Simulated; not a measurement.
# Molecular dynamics of BF2H4NSi

Input file:

```yaml
crystal:
  periodic: [false, false, false]
  atoms:
    - { symbol: F, position_ang: [-2.254633, 0.271432, 1.315017] }
    - { symbol: B, position_ang: [-1.357649, -0.292688, 0.508367] }
    - { symbol: "N", position_ang: [-0.199807, 0.43763, 0.118208] }
    - { symbol: Si, position_ang: [1.431533, -0.174355, -0.880951] }
    - { symbol: F, position_ang: [2.539484, 0.760334, -0.112794] }
    - { symbol: H, position_ang: [-1.562653, -1.403996, 0.089567] }
    - { symbol: H, position_ang: [-0.099517, 1.395232, 0.466337] }
    - { symbol: H, position_ang: [1.588666, -1.550441, -0.300741] }
    - { symbol: H, position_ang: [0.002977, 0.510651, -1.220109] }
magnetization:
  spin_polarized: true
basis:
  gaussian: { orbitals: def2-SVP }
hamiltonian:
  xc: b3lyp
  dispersion: d4
md:
  timestep: 0.5
  n_steps: 200
  ensemble: nve
  temperature: 100.0
  initial_velocities: maxwell_boltzmann
  seed: 6594
```

Launched with:

```bash
$ dft run input.yaml --threads 2 --pin off --max-ram 3072MiB --backend cpu --events-out ev --progress --plain --runs-dir out
```

It starts at the highest image of a converged band. Of that band: Neighbouring images differ by up to 3.2 eV, so the band resolves the path poorly. A vibrational analysis at the climbing image gives one clearly imaginary mode, 1461i cm⁻¹: a first-order saddle point.

Output, in part (step lines, the closing report, with atoms numbered from 0):

```
md step     0: t =     0.00 fs  T =   100.0 K  F+E_penalty+E_count = -15536.83298347 eV  E_kin = 0.090482 eV  conserved = -15536.74250147 eV  (30 SCF iters)
md step     1: t =     0.50 fs  T =    99.2 K  F+E_penalty+E_count = -15536.83228654 eV  E_kin = 0.089791 eV  conserved = -15536.74249519 eV  (28 SCF iters)
md step     2: t =     1.00 fs  T =    97.1 K  F+E_penalty+E_count = -15536.83031289 eV  E_kin = 0.087839 eV  conserved = -15536.74247439 eV  (29 SCF iters)
md step     3: t =     1.50 fs  T =    93.9 K  F+E_penalty+E_count = -15536.82739691 eV  E_kin = 0.084952 eV  conserved = -15536.74244512 eV  (28 SCF iters)
md step     4: t =     2.00 fs  T =    90.2 K  F+E_penalty+E_count = -15536.82400456 eV  E_kin = 0.081589 eV  conserved = -15536.74241539 eV  (29 SCF iters)
md step     5: t =     2.50 fs  T =    86.4 K  F+E_penalty+E_count = -15536.82060844 eV  E_kin = 0.078216 eV  conserved = -15536.74239218 eV  (29 SCF iters)
md step     6: t =     3.00 fs  T =    83.1 K  F+E_penalty+E_count = -15536.81757795 eV  E_kin = 0.075199 eV  conserved = -15536.74237937 eV  (29 SCF iters)
md step     7: t =     3.50 fs  T =    80.4 K  F+E_penalty+E_count = -15536.81511943 eV  E_kin = 0.072743 eV  conserved = -15536.74237634 eV  (29 SCF iters)
[... lines left out ...]
Total energy: -15537.42099684 eV, -570.9896899916 hartree
Atom 0 at    -2.495887     0.201983     1.233500 Å, force    -0.892830    -0.507088     0.321374 eV/Å
Atom 1 at    -1.334540    -0.224443     0.750771 Å, force     0.290803     1.914279    -0.879207 eV/Å
Atom 2 at    -0.495409     0.914716     0.406697 Å, force     2.359523    -2.764881     0.403830 eV/Å
Atom 3 at     1.850586    -0.471711    -1.106399 Å, force     0.004124     0.122577     0.146650 eV/Å
Atom 4 at     2.363537     0.823129    -0.190985 Å, force     0.120143    -0.031174    -0.196657 eV/Å
Atom 5 at    -1.229303    -1.402842     0.462351 Å, force     0.473665     0.347434     0.341772 eV/Å
Atom 6 at     0.558643     0.908632     0.535012 Å, force    -1.783653     0.026161    -0.278272 eV/Å
Atom 7 at     1.506348    -1.325829     0.133457 Å, force    -0.038034    -0.106307    -0.121022 eV/Å
Atom 8 at    -0.858854     1.820483     0.587438 Å, force    -0.533741     0.998999     0.261532 eV/Å
Dipole moment:     0.221180    -0.012699    -0.067356 e Å
```

The steps, from the saved trajectory:

```
time (fs)  T (K)  potential energy less start (eV)  conserved less start (meV/atom)
      0.0    100                             0.000                             0.00
      3.0     83                             0.015                             0.01
      6.0     78                             0.020                             0.02
      9.0    154                            -0.048                             0.04
     12.0    371                            -0.246                            -0.10
     15.0    455                            -0.320                             0.08
     18.0    619                            -0.470                            -0.09
     21.0    627                            -0.477                             0.03
     24.0    793                            -0.628                            -0.09
     27.0    902                            -0.728                            -0.24
     30.0    745                            -0.583                             0.07
     33.0    902                            -0.728                            -0.29
     36.0    808                            -0.641                            -0.11
     39.0    675                            -0.520                             0.04
     42.0    713                            -0.556                            -0.21
     45.0    520                            -0.379                             0.10
     48.0    451                            -0.318                            -0.03
     51.0    408                            -0.279                            -0.07
     54.0    321                            -0.198                             0.15
     57.0    412                            -0.283                            -0.14
     60.0    335                            -0.213                             0.01
     63.0    320                            -0.199                            -0.01
     66.0    369                            -0.246                            -0.21
     69.0    278                            -0.161                             0.03
     72.0    390                            -0.263                            -0.13
     75.0    554                            -0.414                            -0.30
     78.0    494                            -0.357                             0.01
     81.0    573                            -0.430                            -0.23
     84.0    506                            -0.369                            -0.20
     87.0    462                            -0.327                             0.01
     90.0    654                            -0.503                            -0.19
     93.0    731                            -0.572                            -0.13
     96.0    735                            -0.575                            -0.06
     99.0    743                            -0.583                            -0.11
```

All steps were run. The conserved energy stayed within 0.3 meV per atom of its start (net change -0.15 meV per atom), so the integration is sound. The system heated up, since it started high on the potential surface and ran downhill. A run of 0.1 ps of so small a system gives no equilibrium averages. The orbitals stay closed-shell, which can raise the energy where a bond breaks towards radicals; this wasn't checked here.

The step under study would form N3–H9 and break Si4–H9. These pairs go: N3–H9 1.36 → 0.99 Å, Si4–H9 1.62 → 3.93 Å. In the last frame they stand as after the step (other bonds may differ from the relaxed reactants and products). Also parted: N3–Si4 2.01 → 3.12 Å. It ends as BFH3N + FHSi. Pairs count as bonded within 1.25 times the sum of covalent radii (0.12 Å more for H–H).

Last frame:

```xyz
9
Properties=species:S:1:pos:R:3
F -2.496 0.202 1.234
B -1.335 -0.224 0.751
N -0.495 0.915 0.407
Si 1.851 -0.472 -1.106
F 2.364 0.823 -0.191
H -1.229 -1.403 0.462
H 0.559 0.909 0.535
H 1.506 -1.326 0.134
H -0.859 1.821 0.587
```

The run took 11 min on 2 threads of Arm Neoverse V1, with other jobs on the host, peak memory 0.26 GiB.
